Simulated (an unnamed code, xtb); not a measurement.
# Two isomers of C6H8ClO+

We compare I, `C[C@]1(Cl)[CH+]C=COC1`, a singlet, with II, `CO[C+]1C=CC[C@@H]1Cl`, a singlet. Both are isolated ions in the gas phase, relaxed with PBE0-D3(BJ)/def2-SVP; the shapes shown needn't be the lowest conformers.

I (Å):

| atom | x (Å) | y (Å) | z (Å) |
| --- | --- | --- | --- |
| C | 2.3313 | 0.7118 | 0.2454 |
| C | 1.6043 | -0.6147 | 0.1319 |
| C | 0.1631 | -0.5622 | 0.5215 |
| C | -0.4542 | -1.6364 | 1.0895 |
| C | 0.2897 | -2.8314 | 1.2152 |
| C | 2.3278 | -1.6994 | 0.9024 |
| Cl | 1.4631 | -1.0880 | -1.6123 |
| O | 1.5492 | -2.9049 | 1.0632 |
| H | 2.3536 | 1.0525 | 1.2919 |
| H | 1.8257 | 1.4721 | -0.3651 |
| H | 3.3631 | 0.6103 | -0.1191 |
| H | -0.4026 | 0.3388 | 0.2598 |
| H | -1.5226 | -1.6523 | 1.3097 |
| H | -0.1829 | -3.8006 | 1.4220 |
| H | 3.2556 | -2.0119 | 0.4090 |
| H | 2.5547 | -1.3540 | 1.9252 |

II (Å):

```yaml
atoms:
  - { symbol: C, position_ang: [-0.4629, 2.2417, -1.0647] }
  - { symbol: C, position_ang: [0.6643, 0.6444, 0.3337] }
  - { symbol: C, position_ang: [1.8365, 0.1375, 0.9543] }
  - { symbol: C, position_ang: [1.4746, -0.9184, 1.7338] }
  - { symbol: C, position_ang: [0.0269, -1.2303, 1.6653] }
  - { symbol: C, position_ang: [-0.5455, -0.1665, 0.7228] }
  - { symbol: Cl, position_ang: [-1.2942, -0.8485, -0.7416] }
  - { symbol: O, position_ang: [0.6918, 1.6560, -0.4272] }
  - { symbol: H, position_ang: [-0.2087, 3.2976, -1.2031] }
  - { symbol: H, position_ang: [-1.3564, 2.1288, -0.4386] }
  - { symbol: H, position_ang: [-0.6025, 1.7467, -2.0340] }
  - { symbol: H, position_ang: [2.8324, 0.5603, 0.8208] }
  - { symbol: H, position_ang: [2.1692, -1.4868, 2.3596] }
  - { symbol: H, position_ang: [-0.1379, -2.2491, 1.2754] }
  - { symbol: H, position_ang: [-0.4354, -1.2126, 2.6672] }
  - { symbol: H, position_ang: [-1.2965, 0.4700, 1.2196] }
```

Question: Estimate which is lower in electronic energy at CCSD(T)/def2-SVP + ΔMP2/def2-TZVPP, and by roughly how much.

Answer: The CCSD(T)/def2-SVP + ΔMP2/def2-TZVPP calculation puts structure II lower, by 2.8 kcal/mol.

How the difference moves with the method:

```tsv
level	geometry	E(II) − E(I) (kcal/mol)	departure from the last row (kcal/mol)	job, with rough time for the two
GFN2-xTB	GFN2-xTB	−4.9	−2.1	optimisation
HF/STO-3G	GFN2-xTB	−8.7	−5.9	single point, 0.48 s
r2SCAN-D4/def2-SVP	GFN2-xTB	−3.0	−0.1	single point, 4.9 s
PBE0-D3(BJ)/def2-SVP	PBE0-D3(BJ)/def2-SVP	−3.7	−0.9	optimisation, 63 s
HF/def2-SVP	PBE0-D3(BJ)/def2-SVP	−4.9	−2.1	part of the CCSD(T) run
MP2/def2-SVP	PBE0-D3(BJ)/def2-SVP	−2.3	+0.5	part of the CCSD(T) run
CCSD(T)/def2-SVP	PBE0-D3(BJ)/def2-SVP	−1.8	+1.0	single point
CCSD(T)/def2-SVP + ΔMP2/def2-TZVPP	PBE0-D3(BJ)/def2-SVP	−2.8		single point, 2.1 min
```

As drawn, both hold the same kinds of bond in the same numbers. Structure I has a 6-membered ring, II a 5-membered ring.

The levels shown agree on the order. The largest departure from CCSD(T)/def2-SVP + ΔMP2/def2-TZVPP is that of HF/STO-3G, 5.9 kcal/mol. The last row adds to CCSD(T) the change of the MP2 difference between the two basis sets, here −1.0 kcal/mol.

With thermal terms from frequencies at re-optimised GFN2-xTB minima (ideal gas, soft modes damped towards free rotors, one conformer each, 298.15 K, 1 atm): on the last row, ΔE + ΔZPE = −3.4, ΔH = −3.2, ΔG = −4.0 kcal/mol.

The correlated steps freeze 12 core orbitals. Programs: unnamed code, xtb 6.7.1; the last row on 4 threads of Arm Neoverse V1 on a shared host.
